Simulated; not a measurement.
The numbers below are computed, except where a source is named.
Initial-state core-level shifts of neutral uranium when its valence configuration changes from [Rn] 5f3 6d1 7s2. Level of theory: Dirac Kohn-Sham, PBE, spin-unpolarised, spherical densities, finite nucleus; open shells fill j = l - 1/2 first; Fermi nuclear charge, rms radius 5.8571 fm (a radial shooting solver on a logarithmic mesh with Libxc functionals). Shifts are changes of the shell-averaged eigenvalues in eV (positive: less bound); the change of the density at the nucleus, which sets a Mossbauer isomer shift, is in e/bohr^3, on a base of 6.135e+06.

5f3 6d2 7s1: 1s +0.892; 3s +0.920; 4p +0.919; 5d +0.950; density at nucleus -157.2
5f4 7s2: 1s +3.434; 3s +3.907; 4p +3.870; 5d +3.564; density at nucleus -102.9
5f4 6d1 7s1: 1s +3.938; 3s +4.415; 4p +4.380; 5d +4.123; density at nucleus -237.3
5f3.5 6d0.5 7s2: 1s +1.839; 3s +2.097; 4p +2.074; 5d +1.899; density at nucleus -55.3
5f3 6d1 7s1 7p1: 1s -1.013; 3s -1.001; 4p -1.003; 5d -1.004; density at nucleus -126.5
5f3 6d3: 1s +1.553; 3s +1.606; 4p +1.605; 5d +1.669; density at nucleus -294.4
5f1 6d1 7s2 7p2: 1s -13.756; 3s -15.252; 4p -15.040; 5d -13.834; density at nucleus +414.7
5f2 6d1 7s2 7p1: 1s -6.478; 3s -7.145; 4p -7.066; 5d -6.582; density at nucleus +189.0
5f5 6d1: 1s +4.468; 3s +5.178; 4p +5.135; 5d +4.795; density at nucleus -391.6

Cost: 10 timed runs behind this took 0.18 to 1.3 s of wall time each (median 0.19 s), on one thread of Arm Neoverse V2. The hosts were shared with other jobs.
